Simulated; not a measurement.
Ge IV, 29 electrons, occupied as [Ar] 3d10 4s0.75 4f0.25 (fractional occupations, a model configuration).

All-electron calculation, Dirac Kohn-Sham, SOGGA, spin-unpolarised, spherical densities, finite nucleus; open shells fill j = l - 1/2 first; Fermi nuclear charge, rms radius 4.0742 fm. Program: a radial shooting solver on a logarithmic mesh with Libxc functionals.

Energy parts (eV):
| part | energy |
|---|---|
| total | -57001.044 |
| kinetic | 58208.527 |
| electron-nucleus | -136585.680 |
| Hartree | 23468.571 |
| exchange-correlation | -2092.462 |

Orbitals (lengths in bohr, moments of r in powers of bohr; r(max) is where P^2 peaks):
orbital  occ.  eigenvalue (eV)   r(max)     <r^2>
1s1/2       2        -10985.19  0.03074  0.002976
2s1/2       2        -1406.042   0.1762   0.05204
2p1/2       2        -1255.054   0.1392   0.04037
2p3/2       4        -1223.212   0.1422   0.04186
3s1/2       2        -204.1202   0.5429    0.4498
3p1/2       2        -154.3064   0.5378    0.4812
3p3/2       4        -150.0267   0.5462    0.4972
3d3/2       4         -65.3991   0.5012    0.6561
3d5/2       6         -64.8051   0.5041    0.6648
4s1/2    0.75         -41.5951    1.608     3.800
4f5/2    0.25          -9.9325    4.413     26.68
4f7/2       0          -9.9323    4.413     26.68

The highest occupied level is 4f5/2 at -9.933 eV. Summed over all electrons, <r^2> = 20.34 bohr^2, which gives a Langevin (diamagnetic) susceptibility term of -16.1 x 10^-6 cm^3/mol. The density falls to 0.001 e/bohr^3 at r = 3.08 bohr.

Time and hardware: the run behind this took 0.1 s on one thread (processor not recorded).
